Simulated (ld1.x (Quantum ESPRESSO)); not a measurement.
astatine, TM: configuration errors across variants

* Element: At
* Generator: ld1.x (Quantum ESPRESSO) 7.5
* Type: norm-conserving Troullier–Martins (Kleinman–Bylander form)
* Functional: LDA (PZ)
* Relativity: scalar-relativistic
* Frozen core: [Xe] 4f14 5d10
* Valence charge: 7
* Reference configuration: 6s2 6p5
* Partial waves: 6s (bound): rc 1.35 bohr; 6p (bound): rc 1.70 bohr
* Local potential: the p channel
* Core correction: Bessel-smoothed model core inside 1.20 bohr

All-electron excitation energies from the reference (eV): (1) 6s2 6p4 10.692; (2) 6s2 6p3 29.654; (3) 6s2 6p2 57.609; (4) 6s1 6p6 12.982; (5) 6s2 6p1 95.131; (6) 6s2 6p4.5 4.365; (7) 6s1 6p5 24.333; (8) 6s2 6p5 spin -0.110; (9) 6s2 6p4 spin 10.181.

Spin tests fill each open shell by Hund’s rule, majority spin first.

2 further variants failed, have other tests or too few solved ones, and are left out.

A true bound ghost makes a file unfit for plane-wave use even where its test errors are small: the radial tests pick states by their node count and pass the ghost by.

Errors AE − PS in meV (a dash: test not solved or not reliable):

```tsv
change	(1)	(2)	(3)	(4)	(5)	(6)	(7)	(8)	(9)	bound ghosts
base	-5.7	-28	-103	-25	-303	-2.0	-32	-0.7	-12	s
wave 6p (bound): rc 1.70 bohr becomes 6p (bound): rc 1.52 bohr	+5.7	+33	+63	-0.3	-16	+0.4	+28	-0.3	-1.1	s
wave 6p (bound): rc 1.70 bohr becomes 6p (bound): rc 2.12 bohr	-8.1	-36	-108	-46	-262	-2.6	-62	+0.5	-6.8	none
wave 6p (bound): rc 1.70 bohr becomes 6p (bound): rc 2.38 bohr	-7.9	-35	-106	-44	-263	-2.5	-59	+0.3	-7.5	none
wave 6p (bound): rc 1.70 bohr becomes 6p (bound): rc 2.54 bohr	-7.2	-32	-104	-39	-268	-2.4	-50	-0.2	-9.7	none
```

**Question.** Give the same row for: wave 6p (bound): rc 1.70 bohr becomes 6p (bound): rc 1.98 bohr.

**Answer.** -7.7, -34, -103, -43, -254, -2.4, -57, +0.3, -7.5; bound ghosts: none.

Run times: 6 timed runs behind this took 2 to 2.1 s of wall time each (median 2 s), on one thread (processor not recorded).
